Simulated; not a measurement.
Reactions of `[OH][Cd][Cl]`.

Gas-phase electronic energies from the program, PBE0-D4/def2-TZVP geometries. CCSD(T)/CBS adds triple-zeta CCSD(T) − MP2 to the extrapolated MP2 energy (def2 sets, frozen cores). This one scheme is used for every species, atoms too. Functionals use def2-TZVPP. Open shells (•) are unrestricted, without spin–orbit coupling. Spin–orbit coupling would lower the free atoms: a little for Cl, O. Elements past krypton have def2 core potentials. Bonds to Br, Cd are less sure, by a few kJ/mol each and by 10 to 20 or more in all where they break to atoms, as the def2 sets lack core-valence functions. Scalar relativity is left out up to krypton. One conformer a species, not always the lowest.

```json
{"reaction": "`[OH][Cd][Cl]` + CH₃SH → `C[S][Cd][OH]` + HCl", "ωB97M-V (eV)": "0.44", "B2PLYP (eV)": "0.42", "CCSD(T)/def2-SVP (eV)": "0.41", "B97M-V (eV)": "0.45", "CCSD(T)/CBS(def2) (eV)": "0.40"}
{"reaction": "`[OH][Cd][Cl]` + NH₃ → `[NH2][Cd][Cl]` + H₂O", "ωB97M-V (eV)": "0.13", "B2PLYP (eV)": "0.14", "CCSD(T)/def2-SVP (eV)": "0.12", "B97M-V (eV)": "0.19", "CCSD(T)/CBS(def2) (eV)": "0.11"}
{"reaction": "`[OH][Cd][Cl]` + silanol → `[OH][Cd][O][SiH3]` + HCl", "ωB97M-V (eV)": "1.00", "B2PLYP (eV)": "0.94", "CCSD(T)/def2-SVP (eV)": "0.83", "B97M-V (eV)": "0.95", "CCSD(T)/CBS(def2) (eV)": "0.97"}
{"reaction": "`[OH][Cd][Cl]` + silanol → `[SiH3][O][Cd][Cl]` + H₂O", "ωB97M-V (eV)": "-0.22", "B2PLYP (eV)": "-0.20", "CCSD(T)/def2-SVP (eV)": "-0.34", "B97M-V (eV)": "-0.20", "CCSD(T)/CBS(def2) (eV)": "-0.24"}
{"reaction": "`[OH][Cd][Cl]` + CH₃SH → `C[S][Cd][Cl]` + H₂O", "ωB97M-V (eV)": "-0.80", "B2PLYP (eV)": "-0.76", "CCSD(T)/def2-SVP (eV)": "-0.78", "B97M-V (eV)": "-0.75", "CCSD(T)/CBS(def2) (eV)": "-0.83"}
{"reaction": "`[OH][Cd][Cl]` → Cd (atom) + Cl• + H• + O•", "ωB97M-V (eV)": "10.18", "B2PLYP (eV)": "9.72", "CCSD(T)/def2-SVP (eV)": "9.01", "B97M-V (eV)": "9.97", "CCSD(T)/CBS(def2) (eV)": "10.15"}
{"reaction": "`[OH][Cd][Cl]` + HBr → `[Cl][Cd][Br]` + H₂O", "ωB97M-V (eV)": "-1.47", "B2PLYP (eV)": "-1.40", "CCSD(T)/def2-SVP (eV)": "-1.44", "B97M-V (eV)": "-1.37", "CCSD(T)/CBS(def2) (eV)": "-1.48"}
{"reaction": "`[OH][Cd][Cl]` + CH₃OH → `C[O][Cd][OH]` + HCl", "ωB97M-V (eV)": "1.32", "B2PLYP (eV)": "1.25", "CCSD(T)/def2-SVP (eV)": "1.19", "B97M-V (eV)": "1.25", "CCSD(T)/CBS(def2) (eV)": "1.30"}
{"reaction": "`[OH][Cd][Cl]` + H₂S → `[SH][Cd][Cl]` + H₂O", "ωB97M-V (eV)": "-0.94", "B2PLYP (eV)": "-0.88", "CCSD(T)/def2-SVP (eV)": "-0.88", "B97M-V (eV)": "-0.88", "CCSD(T)/CBS(def2) (eV)": "-0.95"}
{"reaction": "`[OH][Cd][Cl]` + HBr → `[OH][Cd][Br]` + HCl", "ωB97M-V (eV)": "-0.25", "B2PLYP (eV)": "-0.25", "CCSD(T)/def2-SVP (eV)": "-0.26", "B97M-V (eV)": "-0.20", "CCSD(T)/CBS(def2) (eV)": "-0.26"}
```

Largest T1 diagnostic: 0.017, for `C[O][Cd][OH]`.

Wall-clock times of runs on species here (2 to 8 atoms): CCSD(T)/def2-SVP single point (18 runs), 0.1 to 13 s each on 2 to 4 threads; PBE0-D4/def2-TZVPP single point (18 runs), 0.2 to 6.5 s each on 2 to 4 threads; B97M-V/def2-TZVPP single point (18 runs), 0.55 to 14 s each on 2 to 4 threads; CCSD(T)/def2-TZVPP single point (18 runs), 0.25 s to 3.5 min each on 2 to 4 threads, plus one NVIDIA H100 GPU for 2 of the runs; PBE0-D4/def2-TZVP relaxation (18 runs), 0.6 to 83 s each on 2 to 4 threads; PBE0-D4/def2-TZVP vibrational analysis (18 runs), 0.8 s to 3.4 min each on 2 to 4 threads. They ran on various AMD EPYC, Arm Neoverse and Intel Xeon processors (where recorded). Some hosts and some GPUs were shared, so the times are rough. The program was a development build.
